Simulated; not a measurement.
Gas-phase electronic energies from the program, PBE0-D4/def2-TZVP geometries. CCSD(T)/CBS adds triple-zeta CCSD(T) − MP2 to the extrapolated MP2 energy (def2 sets, frozen cores). Functionals use def2-TZVPP. Elements past krypton have def2 core potentials. For Sn outer-core shells are correlated without core-valence functions, which leaves a few kJ/mol of doubt a bond. One conformer a species, not always the lowest.

Reaction (ligand exchange at the Si–C bond): `BOC[SiH3]` + `[NH2][Sn][OH]` → `[NH2][Sn][O][SiH3]` + `BOC`

`BOC[SiH3]`:

```xyz
11

B     0.272    1.003   -1.813
O     0.170   -0.164   -1.162
C     0.652   -0.338    0.166
Si   -0.790   -0.650    1.353
H    -0.183    1.044   -2.919
H     0.802    1.945   -1.286
H     1.330   -1.197    0.169
H     1.226    0.540    0.485
H    -1.695    0.528    1.349
H    -1.545   -1.858    0.937
H    -0.239   -0.852    2.720
```

`[NH2][Sn][OH]`:

```xyz
6

N    -0.919    0.235   -0.476
Sn    1.035    0.630   -0.817
O     1.742   -0.350    0.756
H    -1.660    0.568   -1.073
H    -1.293   -0.306    0.289
H     1.095   -0.778    1.321
```

`[NH2][Sn][O][SiH3]`:

Cartesian coordinates in Å:
```
N 0.818 1.563 1.062
Sn 1.198 1.608 -0.912
O 0.197 -0.060 -1.327
Si -0.688 -1.256 -0.677
H 0.273 0.847 1.520
H 1.145 2.255 1.718
H -0.859 -1.089 0.800
H -0.035 -2.575 -0.903
H -2.048 -1.292 -1.281
```

`BOC`:

```xyz
8

B     0.402   -0.410    1.221
O     0.468   -0.554   -0.108
C    -0.268    0.266   -0.994
H    -0.302    0.439    1.704
H     1.065   -1.157    1.880
H    -0.868    1.000   -0.449
H     0.428    0.782   -1.657
H    -0.924   -0.366   -1.597
```

```tsv
level	ΔE (kJ/mol)
LDA (SPW92)	-112.3
PBE	-111.6
CCSD/def2-TZVPP	-132.7
HF/def2-QZVPP	-151.3
```

Question: What does CCSD(T)/CBS give? (An estimate is asked.)

Answer: The calculation gave: -129.8 kJ/mol. The listed levels differ from it by 17.5, 18.2, -2.9, -21.5 kJ/mol.

Largest T1 diagnostic among the species: 0.017.

In def2-TZVPP, CCSD(T) changes the Hartree–Fock value by +19.5 kJ/mol (the triples alone add +2.3 kJ/mol) and MP2 changes it by +16.4 kJ/mol. From PBE to PBE0 (25 % exact exchange), in def2-TZVPP and without D4, ΔE moves by −7.9 kJ/mol. Leaving LDA and LC-ωPBE aside and taking each functional with its dispersion term where it has one, the values, not all of them listed here, spread over 29.6 kJ/mol, from BHLYP-D4 to revPBE-D4.

CCSD(T)/CBS has its own doubt, a few kJ/mol and more with outer-core shells, so smaller differences from it don't rank the levels.

Wall times of runs on species here (6 to 11 atoms): LC-wPBE/def2-TZVPP single point (3 runs), 0.95 to 3.5 s each; PBE-D4/def2-TZVPP single point (4 runs), 0.9 to 3.5 s each; BHLYP-D4/def2-TZVPP single point (4 runs), 0.95 to 3.6 s each; MP2/def2-QZVPP single point (4 runs), 4.1 to 30 s each; PBE0-D4/def2-TZVP relaxation (4 runs), 6 to 60 s each; CCSD(T)/def2-TZVPP single point (4 runs), 11 s to 7.7 min each. They ran on 2 to 4 threads of Arm Neoverse V1 or Arm Neoverse V2. The hosts were shared, so the times are rough. The program was a development build.
